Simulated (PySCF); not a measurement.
Compound: C6HF5.
Geometry (GFN2-xTB, Å), atoms numbered from 1 in this order:
```xyz
12
C6HF5 angstrom
F     -0.965    2.547    0.038
C     -0.502    1.298    0.019
C     -1.395    0.242    0.033
C     -0.909   -1.053    0.012
F     -1.766   -2.075    0.026
C      0.460   -1.305   -0.024
F      0.922   -2.555   -0.046
C      1.350   -0.234   -0.036
F      2.662   -0.461   -0.067
C      0.872    1.074   -0.015
F      1.729    2.096   -0.027
H     -2.457    0.426    0.060
```

NICS is the negative of the GIAO shielding at a point without a nucleus: at the ring centre (0) and 1 Å above and below it (1); zz is the component along the ring normal. Level: GIAO PBE0/pcSseg-1 (PySCF, non-relativistic, gas phase) on the GFN2-xTB geometry, one conformer.

Ring bond lengths (Å), with Mayer bond orders in brackets: C2–C3 1.383 (1.41), C3–C4 1.383 (1.41), C4–C6 1.393 (1.35), C6–C8 1.393 (1.33), C8–C10 1.393 (1.33), C10–C2 1.393 (1.35).

Task: Give the NICS values of each ring in ppm.

Result: 
| ring | type | NICS(0) | NICS(1), two faces | NICS(1)zz, two faces | rms pucker (Å) | centre to ring atoms, mean (Å) |
| --- | --- | --- | --- | --- | --- | --- |
| C2–C3–C4–C6–C8–C10 | 6-membered carbocycle; formal bonds all aromatic | -16.1 | -11.8 / -11.8 | -24.7 / -24.7 | 0.00 | 1.39 |

Task: What do they say, and how far can they be read as aromaticity?

Result: 
- C2–C3–C4–C6–C8–C10: mean NICS(1)zz -24.7 ppm, shielded, aromatic by this magnetic criterion (flat ring, no four-coordinate atom).

Task: What does the geometric index give? Use HOMA with the parameters of Krygowski (1993).

Result: 
- C2–C3–C4–C6–C8–C10: HOMA 0.99 = 1 − EN − GEO, with mean bond length 1.390 Å, EN = α(Ropt − mean)² = 0.001 and GEO = α × variance = 0.005. The geometric and the magnetic index point the same way.

Task: At the first NICS(1) probe listed for ring C2–C3–C4–C6–C8–C10, 1 Å off the ring, what do the in-plane components average?

Result: The isotropic value is a third of the trace: (3 × -11.8 − (-24.7))/2 = -5.4 ppm.

Task: List the ring angles and the Hirshfeld charges of the ring atoms.

Result: 
- C2–C3–C4–C6–C8–C10: C2 121.0° (+0.077 e), C3 119.2° (-0.082 e), C4 121.0° (+0.077 e), C6 119.3° (+0.054 e), C8 120.2° (+0.065 e), C10 119.3° (+0.054 e); sum 720.0° against 720° for a flat convex ring.

Task: How shielded are the nuclei of the rings and their hydrogens (means over atoms taken as equivalent)?

Result: 
```tsv
atoms	environment	σ isotropic (ppm)	principal values of the symmetric part, first atom (ppm)
C2 (×2)	aromatic C–F carbon	30.6	-28.0, 25.6, 94.2
C3	aromatic CH carbon	79.4	14.3, 64.7, 159.1
C6 (×2)	aromatic C–F carbon	39.0	3.3, 16.7, 97.1
C8	aromatic C–F carbon	33.9	-7.5, 11.8, 97.3
H12	aromatic hydrogen	24.55	20.9, 25.5, 27.3
```

The run took 45 s of wall time on an x86-64 server with one thread, shared host. This is the whole shielding run at PBE0/pcSseg-1, SCF included.
